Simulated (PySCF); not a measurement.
Electronic absorption of 2,3-difluoropyridine

2,3-difluoropyridine, C5H3F2N.
SMILES with atom numbers: `[F:1][c:2]1[cH:3][cH:4][cH:5][n:6][c:7]1[F:8]` (hydrogens: H9 on C3; H10 on C4; H11 on C5)

Computed, not measured: TDDFT CAM-B3LYP/def2-SVPD, vertical, gas phase, core orbitals frozen in the response (PySCF). Isolated species at its PBE0-D3(BJ)/def2-SVP geometry, gas phase.

List the vertical singlet excitations with oscillator strengths and describe the spectrum.

```
state  E (eV)  λ (nm)  ν̃ (cm⁻¹)       f  |μ| (D)  symmetry  main configurations (H = HOMO, L = LUMO)
   S1    5.42   228.6      43740   0.072     1.88        A′                  H→L (83%), H-2→L+1 (14%)
   S2    5.62   220.5      45350  0.0035     0.41        A″                               H-1→L (98%)
   S3    6.18   200.8      49810  0.0000     0.03         –                             H-1→L+1 (99%)
   S4    6.39   194.0      51560   0.043     1.34        A′                  H→L+1 (71%), H-2→L (26%)
   S5    7.29   170.1      58790  0.0003     0.11         –                  H→L+2 (47%), H→L+3 (46%)
   S6    7.43   166.9      59920   0.457     4.03        A′                  H-2→L (68%), H→L+1 (26%)
   S7    7.52   164.9      60630   0.017     0.78        A″                  H→L+2 (49%), H→L+3 (46%)
   S8    7.58   163.5      61160   0.416     3.80        A′                  H-2→L+1 (80%), H→L (12%)
   S9    8.35   148.6      67320   0.014     0.67        A″                H→L+4 (80%), H-2→L+2 (15%)
  S10    8.40   147.7      67720   0.059     1.36        A′              H-1→L+2 (74%), H-1→L+4 (14%)
```

Triplets (Tamm–Dancoff): T1 4.14 eV, H→L (42%), H→L+1 (41%), H-2→L (13%); T2 4.38 eV, H→L (56%), H→L+1 (35%); T3 4.93 eV, H-1→L (94%); T4 5.07 eV, H-2→L (78%), H→L+1 (20%).

The lowest singlet lies at 5.42 eV (229 nm, ultraviolet) and is of moderate strength; its leading configuration is HOMO→LUMO (83%). The most intense listed level is S6 at 7.43 eV (167 nm, f = 0.457), 2.01 eV above S1. Löwdin shares by element: HOMO carbon 70% or more (atoms not listed hold the other 30%); LUMO carbon 49% or more, nitrogen 22% (atoms not listed hold the other 29%). The oscillator strengths of these states sum to 1.083; summed over the whole spectrum of an exact calculation they would give the number of electrons, 58 (Thomas–Reiche–Kuhn). The listed states span 2.97 eV, and the widest gap between neighbours is 0.90 eV (S4 to S5). Of the 10 states listed, 7 reach f = 0.01 and 2 stay under 0.0005. All these states lie below the vertical ionisation energy of 9.86 eV (ΔSCF). Symmetry labels in Cs follow from the direction of the transition dipole and are given only for states with f of 0.002 or more. Singlets were solved by full linear response, triplets in the Tamm–Dancoff approximation.

Timing: the TDDFT CAM-B3LYP/def2-SVPD run behind this (11 atoms in its input) took 1.9 min of wall time on one thread (processor not recorded).
